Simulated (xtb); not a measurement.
Species: CH4Si, SMILES `C[SiH]` (charge 0, multiplicity 1).

Q: Give a relaxed geometry from GFN2-xTB run with xtb.

A: One answer among several that fit: the end point of this relaxation (other conformers can exist; outside a Z-matrix the atoms follow the SMILES, hydrogens last).
Z-matrix (Å, degrees):
```
C
H 1 1.0892
H 1 1.0905 2 107.26
H 1 1.0907 2 107.24 3 115.06
Si 1 1.9156 2 112.23 4 122.46
H 5 1.4985 1 97.70 2 -179.93
```
